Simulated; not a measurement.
Reactions of `C=C(O)OCF`.

Computed with an electronic-structure code on PBE0-D4/def2-TZVP structures; ΔE is electronic, products minus reactants. CCSD(T)/CBS adds triple-zeta CCSD(T) − MP2 to the extrapolated MP2 energy (def2 sets, frozen cores). This one scheme is used for every species. Functionals use def2-TZVPP. def2 core potentials past Kr. For Ga, Se, Sn outer-core shells are correlated without core-valence functions, which leaves a few kJ/mol of doubt a bond. Scalar relativity is left out up to krypton. Each species was taken in one conformer, which may not be the lowest. Close contacts that the SMILES don't draw, and that count in the energies: Ga···O 2.18 Å in `C=C(O)[Se][GaH2]`.

| reaction | CCSD(T)/CBS(def2) (eV) |
| --- | --- |
| `C=C(O)OCF` + `[GaH2][SeH]` → `C=C(O)[Se][GaH2]` + `OCF` | -0.13 |
| `C=C(O)OCF` + `CB(O)O` → `CB(O)OCF` + `C=C(O)O` | -0.16 |
| `C=C(O)OCF` + `OC=S` → `C=C(O)OC=S` + `OCF` | 0.04 |
| `C=C(O)OCF` + `[NH2][SnH3]` → `FC[NH][SnH3]` + `C=C(O)O` | -0.31 |
| `C=C(O)OCF` → `O/C=C(/O)CF` | ? |

Fill in the missing values. (Estimate.)

Computed: `C=C(O)OCF` → `O/C=C(/O)CF`: +0.10 eV.

Largest T1 diagnostic: 0.018, for `OC=S`.

Wall-clock times of runs on species here (5 to 12 atoms): PBE0-D4/def2-TZVPP single point (12 runs), 0.9 to 8.5 s each; PBE0-D4/def2-TZVP vibrational analysis (8 runs), 22 s to 3.7 min each. They ran on 2 to 4 threads of various AMD EPYC, Arm Neoverse and Intel Xeon processors (where recorded). Some hosts were shared, and the program was a development build.
